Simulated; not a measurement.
Task: Coherent X-ray form factor from a spherical all-electron density. Calculated with a radial shooting solver on a logarithmic mesh with Libxc functionals: Dirac Kohn-Sham, relativistic LDA (MacDonald-Vosko exchange, VWN5 correlation), spin-unpolarised, spherical densities, finite nucleus; Fermi nuclear charge, rms radius of each element as measured or else 0.836 A^(1/3) + 0.57 fm.

| sin(theta)/lambda (1/angstrom) | f0 (electrons) |
|---|---|
| 0.05 | 101.093 |
| 0.1 | 98.537 |
| 0.15 | 94.746 |
| 0.2 | 90.215 |
| 0.25 | 85.380 |
| 0.3 | 80.555 |
| 0.4 | 71.620 |
| 0.5 | 64.041 |
| 0.6 | 57.776 |
| 0.8 | 48.244 |
| 1 | 41.399 |
| 1.25 | 35.063 |
| 1.5 | 30.069 |
| 2 | 22.255 |

The species is in the configuration that NIST lists as its ground one. Which atom or ion scatters so?

Result: The dubnium ion Db3+, [Rn] 5f14 6d2. Extrapolating in s^2 from the first two rows gives f0(0) = 101.9, near the electron count 102; among species with that count, the fall with angle is slower the higher Z, and the table is that of Z = 105; from so few rows the species is fixed only to a neighbour or two.

Timing: the calculation behind this took 0.21 s of wall time on one thread (processor not recorded).
